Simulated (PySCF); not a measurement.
## Ionisation energy of No⁹¹⁺ by level of theory

No⁹¹⁺ [Ne] 3s1 (2S) → No⁹²⁺ [Ne] (1S), as a difference of total energies. All numbers are calculated (PySCF 2.14, the spin-free X2C one-electron Hamiltonian (Gaussian nucleus), in an uncontracted even-tempered set (16 s from 37 bohr⁻², ratio 2.5; 13 p from 48 bohr⁻², ratio 2.5; 4 d from 170 bohr⁻², ratio 2.7; 4 f from 260 bohr⁻², ratio 2.7)). Correlated levels: outer shells: 1s2 frozen; virtual orbitals above 40 to 60 times the deepest correlated orbital energy dropped. The calculations carry no spin-orbit coupling.

| method | ionisation energy (eV) |
| --- | --- |
| UHF | 15863.8 |
| LDA | 15868.2 |
| PBE | 15879.4 |
| r2SCAN | 15863.3 |
| r2SCANh | 15863.4 |
| BHandHLYP | 15872.4 |
| MP2 (outer shells) | 15864.7 |

Problem. Estimate what PBE0 gives.

Solution. 15875.6 eV, closest to BHandHLYP among the rows shown.

Problem. Estimate what SCS-MP2 (outer shells) gives.

Solution. 15864.6 eV, closest to MP2 (outer shells) among the rows shown.

Breit and QED terms and the two-electron picture change are absent.

For comparison: 15800 ± 300 eV (theoretical estimate listed by NIST; NIST Atomic Spectra Database, ionization energies).
